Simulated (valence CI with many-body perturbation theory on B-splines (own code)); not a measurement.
# Missing levels of Pa⁷⁷⁺

Method: relativistic CI+MBPT: four valence electrons over a frozen Dirac-Fock core [Ne], radial functions for each j: 11 s, 11 p, 9 d, 7 f, 5 g, 2 h, 1 i, with the one-electron correlation potential Σ1, the two-electron term Σ2, the three-electron term Σ3, Breit, model QED; selected CI, second order for the rest (own B-spline code, finite nucleus).

No measured spectrum was set against this ion. As an estimate, large intervals hold to a few tenths of a per cent, small ones and those within an open d or f shell to about a per cent.

```tsv
Level	E (Ry)
(3s^2 3p1/2^2) J=0	0.00
(3s^2 3p1/2 3p3/2) J=1	71.58
(3s^2 3p1/2 3p3/2) J=2	72.42
(3s 3p1/2^2 3p3/2) J=2	?
(3s 3p1/2^2 3p3/2) J=1	91.55
(3s^2 3p1/2 3d3/2) J=2	92.61
(3s^2 3p1/2 3d3/2) J=1	97.33
(3s^2 3p1/2 3d5/2) J=2	110.07
(3s^2 3p1/2 3d5/2) J=3	?
(3s 3p1/2^2 3d3/2) J=1	110.72
(3s 3p1/2^2 3d3/2) J=2	?
(3s 3p1/2^2 3d5/2) J=3	127.74
(3s 3p1/2^2 3d5/2) J=2	129.11
(3s^2 3p3/2^2) J=2	?
(3s^2 3p3/2^2) J=0	146.69
(3s 3p1/2 3p3/2^2) J=2 [a]	159.72
(3s 3p1/2 3p3/2^2) J=3	161.60
(3s 3p1/2 3p3/2^2) J=0	?
(3s 3p1/2 3p3/2^2) J=2 [b]	163.74
(3s 3p1/2 3p3/2^2) J=1 [a]	?
```

Levels are named by their leading jj configuration (3d3/2^4 stands for four electrons in 3d with j = 3/2), which in mixed levels can hold well under half, so a name can repeat and another be missing. Letters in brackets count levels of one name in rising energy.

The levels stand in rising order. What does the calculation give for the missing energies?

(3s 3p1/2^2 3p3/2) J=2 89.24; (3s^2 3p1/2 3d5/2) J=3 110.28; (3s 3p1/2^2 3d3/2) J=2 111.46; (3s^2 3p3/2^2) J=2 144.75; (3s 3p1/2 3p3/2^2) J=0 162.47; (3s 3p1/2 3p3/2^2) J=1 [a] 163.97.

Run time: the run behind this took 3.7 min on one thread of Arm Neoverse V1. The host was shared with other jobs, which can slow a run.
